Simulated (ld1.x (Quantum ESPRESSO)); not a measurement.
# revPBE ultrasoft dataset for Rh, scalar-relativistic all-electron reference.

```json
{
 "Element": "Rh (Z = 45)",
 "Generator": "ld1.x (Quantum ESPRESSO) 7.5",
 "Type": "ultrasoft",
 "Functional": "revPBE",
 "Relativity": "scalar-relativistic",
 "Frozen core": "[Kr]",
 "Valence charge": "9",
 "Reference configuration": "4d8 5s0 5p0 (charge +1)",
 "Partial waves": "5s (bound, empty): rcut 1.75, rcutus 2.30 bohr; 5s channel at -0.1 Ry: rcut 1.75, rcutus 2.30 bohr; 5p (bound, empty): rcut 2.75, rcutus 3.80 bohr; 5p channel at -0.1 Ry: rcut 2.75, rcutus 3.80 bohr; 4d (bound): rcut 2.10, rcutus 2.35 bohr; 4d channel at 0.45 Ry: rcut 2.10, rcutus 2.35 bohr",
 "Local potential": "all-electron potential smoothed inside 1.95 bohr (lloc = -1)",
 "Core correction": "a·sin(br)/r model core, default radius (core density twice the valence density)",
 "Augmentation charge": "PSQ, inside the norm-conserving radii"
}
```

Results:

| Item | Value |
| --- | --- |
| Cutoffs needed | 18 Ry and 35 Ry (the cutoffs (Ry, on a coarse ladder) from which the occupation-weighted sum of valence levels, in a spherical-Bessel basis at the reference potential, stays within 10 and 1 mRy of its value at 400 Ry) |
| Ghost test | ghost state, extra bound levels that the all-electron valence spectrum of the same l lacks: s at -21.8 eV; a true bound ghost makes a file unfit for plane-wave use (spherical-Bessel basis up to 400 Ry, 20 bohr box) |
| Largest excitation error | -80 meV (all-electron minus pseudo) for 4d6 5s0 5p0, out of 7 test configurations |
| Lowest eigenvalue of the overlap operator | 0.17 (d channel) |
| Density cutoff estimated by the generator | 101 Ry |

Generation and tests took about 1.8 s on one core of a shared server CPU.
